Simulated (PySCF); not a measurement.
Phenylboronic acid, C6H7BO2.
Atom-mapped SMILES: `[OH:1][B:2]([OH:3])[c:4]1[cH:5][cH:6][cH:7][cH:8][cH:9]1`

Structure used (PBE0-D3(BJ)/def2-TZVP), in Å, numbered top down from 1:
```
atom  x, y, z in Å
O1     2.5537   -1.1182   -0.8661
B2     1.9694   -0.0148   -0.3219
O3     2.7793    1.0406   -0.0003
C4     0.4231   -0.0229   -0.0899
C5    -0.2928   -1.2183   -0.1907
C6    -1.6611   -1.2550    0.0233
C7    -2.3453   -0.0887    0.3359
C8    -1.6571    1.1119    0.4329
C9    -0.2874    1.1373    0.2232
H10    3.5064   -1.0174   -0.9432
H11    2.3174    1.7621    0.4294
H12    0.2408   -2.1284   -0.4405
H13   -2.1980   -2.1936   -0.0554
H14   -3.4165   -0.1143    0.5013
H15   -2.1887    2.0264    0.6697
H16    0.2259    2.0933    0.2909
```

NICS = −σ at a ghost point: NICS(0) at the centroid of the ring atoms, NICS(1) 1 Å to either side along the normal of their mean plane, zz for the tensor component along that normal. Level: GIAO B97-2/pcSseg-2 (PySCF, non-relativistic, gas phase) on the PBE0-D3(BJ)/def2-TZVP geometry, one conformer.

Ring bond lengths (Å): C4–C5 1.397, C5–C6 1.385, C6–C7 1.388, C7–C8 1.387, C8–C9 1.386, C9–C4 1.396.

**Question.** Give the NICS values of each ring in ppm.

**Answer.** 
```tsv
ring	type	NICS(0)	NICS(1), two faces	NICS(1)zz, two faces	rms pucker (Å)	centre to ring atoms, mean (Å)
C4–C5–C6–C7–C8–C9	6-membered carbocycle; formal bonds all aromatic	-7.7	-10.0 / -10.0	-28.9 / -28.8	0.00	1.39
```

**Question.** What do they say, and how far can they be read as aromaticity?

**Answer.** 
- C4–C5–C6–C7–C8–C9: mean NICS(1)zz -28.9 ppm, shielded. The ring is flat and has no four-coordinate atom; by the NICS criterion it is aromatic.

**Question.** And the bond-length index? HOMA takes Krygowski's 1993 parameters.

**Answer.** 
- C4–C5–C6–C7–C8–C9: HOMA 0.99 = 1 − EN − GEO, with mean bond length 1.390 Å, EN = α(Ropt − mean)² = 0.001 and GEO = α × variance = 0.006. The geometric and the magnetic index point the same way.

**Question.** What field does 7.05 T along the ring normal induce along that normal at the first NICS(1) probe listed for ring C4–C5–C6–C7–C8–C9, 1 Å off the ring?

**Answer.** NICSzz × B0 = -28.9 ppm × 7.05 T = -204 μT, against the applied field.

**Question.** What are the shieldings of the ring atoms and their hydrogens in the same run (means over atoms taken as equivalent)?

**Answer.** 
```
   atoms                  environment  σ isotropic (ppm)  principal values of the symmetric part, first atom (ppm)
      C4  substituted aromatic carbon               48.1                                         -48.8, 1.8, 191.4
 C5 (×2)           aromatic CH carbon               44.5                                        -75.0, 24.4, 176.1
 C6 (×2)           aromatic CH carbon               50.9                                        -63.0, 38.8, 175.1
      C7           aromatic CH carbon               47.1                                        -66.1, 32.1, 175.3
H12 (×2)            aromatic hydrogen              23.55                                          19.0, 21.5, 29.1
H13 (×2)            aromatic hydrogen              23.95                                          20.6, 23.7, 27.5
     H14            aromatic hydrogen              23.88                                          20.8, 23.6, 27.2
```

**Question.** How do the values depend on the level or the medium?

**Answer.** 
```json
{"level": "B97-2/pcSseg-2, gas", "NICS(0), C4–C5–C6–C7–C8–C9": "-7.7", "mean NICS(1)zz, C4–C5–C6–C7–C8–C9": "-28.9"}
{"level": "KT3/pcSseg-2, gas", "NICS(0), C4–C5–C6–C7–C8–C9": "-7.6", "mean NICS(1)zz, C4–C5–C6–C7–C8–C9": "-27.8"}
{"level": "PBE0/pcSseg-2, gas", "NICS(0), C4–C5–C6–C7–C8–C9": "-7.6", "mean NICS(1)zz, C4–C5–C6–C7–C8–C9": "-29.0"}
{"level": "wB97X-D/pcSseg-2, gas", "NICS(0), C4–C5–C6–C7–C8–C9": "-7.5", "mean NICS(1)zz, C4–C5–C6–C7–C8–C9": "-29.1"}
{"level": "WP04/pcSseg-2, IEF-PCM chloroform", "NICS(0), C4–C5–C6–C7–C8–C9": "-8.1", "mean NICS(1)zz, C4–C5–C6–C7–C8–C9": "-28.2"}
{"level": "wB97X-D/pcSseg-2, IEF-PCM chloroform", "NICS(0), C4–C5–C6–C7–C8–C9": "-7.2", "mean NICS(1)zz, C4–C5–C6–C7–C8–C9": "-29.2"}
```

The geometry is the same throughout; the continuum's cavity takes Bondi-type radii × 1.2.

Wall-clock times with 16 atoms in the input: WP04/pcSseg-2 NMR shielding, 2.8 min; B97-2/pcSseg-2 NMR shielding, 2.9 min; PBE0/pcSseg-2 NMR shielding, 2.9 min; KT3/pcSseg-2 NMR shielding, 3.3 min; wB97X-D/pcSseg-2 NMR shielding (2 runs), 3.6 min each. They ran on 2 threads of Intel Xeon at 2.5 GHz. Each time covers all that its run computed. The machines were shared, so the times are rough.
